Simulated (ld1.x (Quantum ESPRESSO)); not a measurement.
## Logarithmic derivatives: Pu (Z = 94), TM

```json
{"Element": "plutonium (Pu)", "Generator": "ld1.x (Quantum ESPRESSO) 7.5", "Type": "norm-conserving Troullier–Martins (Kleinman–Bylander form)", "Functional": "LDA (PZ)", "Relativity": "scalar-relativistic", "Frozen core": "[Xe] 4f14 5d10 6s2", "Valence charge": "14", "Reference configuration": "5f5 6p6 6d1 7s2 7p0", "Partial waves": "6p (bound): rc 2.55 bohr; 6d (bound): rc 4.20 bohr; 5f (bound): rc 1.50 bohr; 7s (bound): rc 2.75 bohr", "Local potential": "the s channel", "Core correction": "none"}
```

The phase is arctan(r·u′/u) with u = r·R(r), unwrapped; energies in Ry, scanned from -4 to 5 Ry. A pole is an energy at which the radial function vanishes at the test radius. The pseudo phase is shifted by a multiple of π to meet the all-electron one at the reference energy, and phase errors are pseudo minus all-electron; the curves can meet again beyond the range given. Levels narrower than the energy grid can be missing from the lists of poles.

```
channel  radius (bohr)  reference energy (Ry)  poles, all-electron      poles, pseudo  unbroken range about the reference energy with phases within 0.05 rad  phase error 1 Ry above the reference energy (rad)
      s           4.54                  -0.33    -3.83, 0.07, 2.92   0.06, 1.59, 3.83                                                            -3.8 to 0.6                                             -0.072
      p           4.54                  -1.82    -1.82, 0.82, 3.99  -1.82, 1.07, 4.89                                                             below -0.3                                             +0.004
      d           4.54                  -0.17          -0.01, 2.11        -0.01, 2.31                                                              below 0.6                                             +0.199
      f           4.54                  -0.39    -0.39, 1.50, 4.13        -0.39, 1.86                                                              below 0.3                                             +0.359
```

Phases in the d channel:

```csv
E (Ry),all-electron,pseudo
-4.00,1.460,1.460
-3.52,1.452,1.452
-3.04,1.443,1.443
-2.56,1.431,1.431
-2.08,1.414,1.414
-1.60,1.391,1.391
-1.12,1.350,1.350
-0.64,1.246,1.247
-0.16,-1.106,-1.106
0.32,-1.819,-1.811
0.80,-2.655,-2.491
1.28,-4.425,-4.353
1.76,-4.644,-4.612
2.24,-4.733,-4.702
2.72,-4.811,-4.763
3.20,-4.953,-4.832
3.68,-6.126,-4.969
4.16,-7.608,-5.896
4.64,-7.756,-7.543
```

Run time: the calculation behind this took 4.1 s of wall time on one thread (processor not recorded).
